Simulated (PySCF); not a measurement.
Match the calculated data to a structure.

All candidates are CH11NSi3.

| technique | computed result |
| --- | --- |
| UV, strongest line | among the 8 lowest singlet transitions: S6 at 7.04 eV (176 nm, f = 0.066) [TDDFT CAM-B3LYP/def2-SVPD] |
| 13C NMR | chemical shifts (computed TMS as zero) by class: 32.0 (1 C) ppm [GIAO PBE0/pcSseg-1] |
| UV, first state | lowest singlet excitation: 5.59 eV (222 nm, f = 0.005) [TDDFT CAM-B3LYP/def2-SVPD] |
| NMR, other nuclei | isotropic shieldings of nuclei other than C and H, by class: 252 (1 N), 402 (1 Si), 422 (1 Si), 471 (1 Si) ppm [GIAO PBE0/pcSseg-1] |
| 1H NMR | chemical shifts (computed TMS as zero) by class: 4.63 (3 H), 3.96 (2 H), 3.48 (3 H), 2.75 (2 H), -0.65 (1 H) ppm [GIAO PBE0/pcSseg-1] |
| Rotational structure | rotational constants A, B, C: 3.706, 1.079, 0.887 GHz [GFN2-xTB] |
| Dipole | 0.90 D [CAM-B3LYP/def2-SVPD] |
| Polarisability | 104.7 au [CAM-B3LYP/def2-SVPD] |

Gas-phase values; electronic properties from PySCF, density fitting. Levels stand in brackets. Geometry: GFN2-xTB, one conformer, isolated molecule. NMR values are class means; diastereotopic atoms form classes of their own.

Question: Which candidate is it?
A. `C[Si@H](N)[SiH2][SiH3]`
B. `[SiH3]NC[SiH2][SiH3]`
C. `C[Si@@H]([SiH3])[SiH2]N`
D. `[SiH3]NC([SiH3])[SiH3]`
E. `[SiH3]CN[SiH2][SiH3]`

Answer: B. It is `[SiH3]NC[SiH2][SiH3]`. Numbering: `[SiH3:1][NH:2][CH2:3][SiH2:4][SiH3:5]`. Its formula, CH11NSi3, gives 0 degrees of unsaturation, so no ring and no π bond. The one carbon: sp3 carbon bound to nitrogen [C3] (32.0 ppm). Hydrogen classes from least to most shielded: 3 H on an SiH3 silicon, Si1 (4.63 ppm), 2 H on an SiH2 silicon, Si4 (3.96 ppm), 3 H on an SiH3 silicon, Si5 (3.48 ppm), 2 H on an sp3 carbon bound to nitrogen, C3 (2.75 ppm, a mean of values up to 0.9 ppm apart in this geometry), 1 H on a silicon-bound nitrogen, N2 (-0.65 ppm). The other shieldings belong to: 252 ppm, silicon-bound nitrogen [N2]; 402 ppm, SiH3 silicon [Si1]; 422 ppm, SiH2 silicon [Si4]; 471 ppm, SiH3 silicon [Si5]. The optimised geometry has point group C1 and is an asymmetric top.

The others, at the same levels:
- `C[Si@H](N)[SiH2][SiH3]` fails: its computed 13C shifts are -0.6 (1 C) ppm, 1H shifts are 5.60 (1 H), 3.55 (3 H), 3.30 (1 H), 3.11 (1 H), 0.31 (3 H), -0.08 (2 H) ppm and lowest singlet excitation is 5.98 eV (207 nm, f = 0.005) (against 5.59 eV).
- `[SiH3]CN[SiH2][SiH3]` fails: its computed 1H shifts are 5.12 (2 H), 3.77 (3 H), 3.48 (3 H), 2.75 (2 H), -0.54 (1 H) ppm, lowest singlet excitation is 5.21 eV (238 nm, f = 0.001) (against 5.59 eV) and rotational constant A is 4.291 GHz (against 3.706 GHz).
- `C[Si@@H]([SiH3])[SiH2]N` fails: its computed 13C shifts are -8.6 (1 C) ppm, 1H shifts are 5.14 (1 H), 4.93 (1 H), 4.02 (1 H), 3.38 (3 H), 0.36 (3 H), -0.17 (2 H) ppm and lowest singlet excitation is 5.94 eV (209 nm, f = 0.010) (against 5.59 eV).
- `[SiH3]NC([SiH3])[SiH3]` fails: its computed 13C shifts are 25.0 (1 C) ppm, 1H shifts are 4.74 (3 H), 4.06 (6 H), 2.95 (1 H), 0.02 (1 H) ppm and lowest singlet excitation is 5.39 eV (230 nm, f = 0.001) (against 5.59 eV).

Each candidate is one conformer, not necessarily the lowest. The conformers computed, where there is a choice (atom-mapped SMILES and torsion angles):
- `[SiH3:1][NH:2][CH2:3][SiH2:4][SiH3:5]`: Si1–N2–C3–Si4 -148°, N2–C3–Si4–Si5 54°
- `[CH3:1][Si@H:2]([NH2:3])[SiH2:4][SiH3:5]`: C1–Si2–Si4–Si5 76°, H–N3–Si2–C1 45°, H–N3–Si2–C1 -178°
- `[SiH3:1][CH2:2][NH:3][SiH2:4][SiH3:5]`: Si1–C2–N3–Si4 90°, C2–N3–Si4–Si5 52°
- `[CH3:1][Si@@H:2]([SiH3:3])[SiH2:4][NH2:5]`: C1–Si2–Si4–N5 57°, H–N5–Si4–Si2 -176°, H–N5–Si4–Si2 46°
- `[SiH3:1][NH:2][CH:3]([SiH3:4])[SiH3:5]`: Si1–N2–C3–Si4 43°

Wall-clock times with 16 atoms in the input: PBE0/pcSseg-1 NMR shielding (5 runs), 18 to 37 s each; TDDFT CAM-B3LYP/def2-SVPD (5 runs), 35 to 76 s each. They ran on one thread of Arm Neoverse N1 or Arm Neoverse V2. Each time covers all that its run computed. The hosts were shared, so the times are rough.
